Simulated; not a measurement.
Reactions of C2H8AlNSi, SMILES `C[N]1[AlH][CH]1[SiH3]`.

Isolated molecules relaxed with PBE0-D4/def2-TZVP; ΔE leaves out vibrations. CCSD(T)/CBS is the MP2 limit (def2-TZVPP, def2-QZVPP) plus CCSD(T) − MP2 in def2-TZVPP, frozen cores. This one scheme is used for every species. Functionals use def2-TZVPP. def2 core potentials past Kr. For Ga, In, Mg, Na outer-core shells are correlated without core-valence functions, which leaves a few kJ/mol of doubt a bond. Scalar relativity is left out up to krypton. One conformer a species, not always the lowest.

```
                                                                                     reaction  PBE-D4 (eV)  ωB97X-V (eV)  CCSD(T)/CBS(def2) (eV)
`C[N]1[AlH][CH]1[SiH3]` + `[OH][Mg][O][SiH3]` → `[SiH3][O][Mg][O][SiH3]` + `C[N]1[CH2][AlH]1`        -1.04         -1.19                   -1.23
`C[N]1[AlH][CH]1[SiH3]` + `C[O][Al]([OH])[F]` → `C[O][Al]([F])[O][SiH3]` + `C[N]1[CH2][AlH]1`        -0.89         -1.06                   -1.04
                   `C[N]1[AlH][CH]1[SiH3]` + `N=C(O)O` → `CN=C(O)O` + `[SiH3][CH]1[NH][AlH]1`         0.11          0.07                    0.08
            `C[N]1[AlH][CH]1[SiH3]` + `[NH2][AlH2]` → `[AlH2][NH][SiH3]` + `C[N]1[CH2][AlH]1`        -0.39         -0.49                   -0.48
              `C[N]1[AlH][CH]1[SiH3]` + `[OH][InH2]` → `[SiH3][O][InH2]` + `C[N]1[CH2][AlH]1`        -0.87         -1.05                   -1.05
`C[N]1[AlH][CH]1[SiH3]` + `[OH][Ga]([OH])[F]` → `[OH][Ga]([F])[O][SiH3]` + `C[N]1[CH2][AlH]1`        -0.79         -0.97                   -0.95
       `C[N]1[AlH][CH]1[SiH3]` + `N=C1C[SiH2]1` → `[SiH3]/N=C1\C[SiH2]1` + `C[N]1[CH2][AlH]1`        -0.27         -0.30                   -0.29
                  `C[N]1[AlH][CH]1[SiH3]` + `[Na][SH]` → `C[S][Na]` + `[SiH3][CH]1[NH][AlH]1`         0.23          0.23                    0.21
```

Largest T1 diagnostic: 0.017, for `[OH][InH2]`.

Wall-clock times of runs on species here (3 to 13 atoms): PBE-D4/def2-TZVPP single point (19 runs), 0.65 to 16 s each on 2 to 4 threads, plus one NVIDIA H100 GPU for one of the runs; PBE0-D4/def2-TZVP vibrational analysis (16 runs), 5.5 s to 4.5 min each on 2 to 4 threads. They ran on various AMD EPYC, Arm Neoverse and Intel Xeon processors (where recorded). Some hosts and some GPUs were shared, and the program was a development build.
